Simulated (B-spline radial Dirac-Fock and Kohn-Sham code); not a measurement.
## Md: non-radiative channels of the 4p1/2 vacancy

System: atomic mendelevium, configuration [Rn] 5f13 7s2.

Input of the calculation (task.json; shells as n, l, electrons):

```json
{"items": [{
  "Z": 101,
  "q": 0,
  "cfg": [[1, 0, 2], [2, 0, 2], [2, 1, 6], [3, 0, 2], [3, 1, 6], [3, 2, 10], [4, 0, 2], [4, 1, 6], [4, 2, 10], [4, 3, 14], [5, 0, 2], [5, 1, 6], [5, 2, 10], [5, 3, 13], [6, 0, 2], [6, 1, 6], [7, 0, 2]],
  "A": 258,
  "rrms": 5.8921,
  "do": ["binding", "quiet", "decay"],
  "holes": ["K", "L1", "L2", "L3", "M1", "M2", "M3", "M4", "M5", "N1", "N2", "N3", "N4", "N5", "N6", "N7"]
}]}
```

Run with: `python xray_run.py task.json out`

These are calculated numbers from a radial finite-basis atomic code; the model is a relativistic independent-particle model: LDA orbitals of the hole state, radiative multipoles to third order, Auger rates from the Coulomb interaction with a continuum orbital, Dirac-Fock energies. Kinetic energies are configuration averages from the vacuum level; the two-hole energies are estimated from single-hole states.

```
transition  kinetic energy (eV)  width (meV)  share (%)
   N2-N4N6                    –          563        4.5
   N2-N4N7                    –         1980       15.7
   N2-N5N6                    –         1100        8.7
   N2-N4O1                214.1          731        5.8
   N2-N4O2                300.9          614        4.9
   N2-N5O2                370.7          503        4.0
   N2-N4O3                404.6          626        5.0
   N2-N4O5                548.3          430        3.4
   N2-N6O2                    –          431        3.4
   N2-N7O2                    –          650        5.2
```

A dash stands for an energy that rests on an unreliable hole state.

Coster-Kronig rates are the weakest part of this model and often come out 1.5 to 2.5 times too large. Super-Coster-Kronig decay this fast strains the one-particle picture, and such widths tend to come out too large. The listed channels hold 61 % of the non-radiative rate. Summed by principal shells, of 12.6 eV in all: NNO 55.7 %, NNN 33.4 %, NNP 5.3 %, NOO 4.6 %, NOP 0.7 %.
